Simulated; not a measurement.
`C[Si]1(Cl)CS1` + `[CH3][GeH]([SH])[Cl]` → `C[S][GeH]([CH3])[Cl]` + `Cl[SiH]1CS1`  (substitution at a C–Si bond)

Gas-phase electronic energies from the program, PBE0-D4/def2-TZVP geometries. CCSD(T)/CBS is the MP2 limit (def2-TZVPP, def2-QZVPP) plus CCSD(T) − MP2 in def2-TZVPP, frozen cores. DFT in def2-TZVPP. For Ge outer-core shells are correlated without core-valence functions, which leaves a few kJ/mol of doubt a bond. Scalar relativity is left out up to krypton. Each species was taken in one conformer, which may not be the lowest.

| level | ΔE (kcal/mol) |
| --- | --- |
| ωB97M-V | 18.1 |
| HF/def2-TZVPP | 17.0 |
| MP2/def2-TZVPP | 18.1 |
| SCS-MP2/def2-QZVPP | 17.0 |

What does CCSD(T)/CBS give? (An estimate is asked.)

The program gave: +17.3 kcal/mol. The listed levels differ from it by 0.8, -0.3, 0.8, -0.3 kcal/mol.

Largest T1 diagnostic among the species: 0.011.

CCSD(T)/CBS has its own doubt, a few kJ/mol and more with outer-core shells, so smaller differences from it don't rank the levels.

Wall-clock time of a run on species here: CCSD(T)/def2-QZVPP single point, 5.9 min. It ran on one NVIDIA H100 GPU, with 3 threads (processor not recorded). Shared GPU; development build.
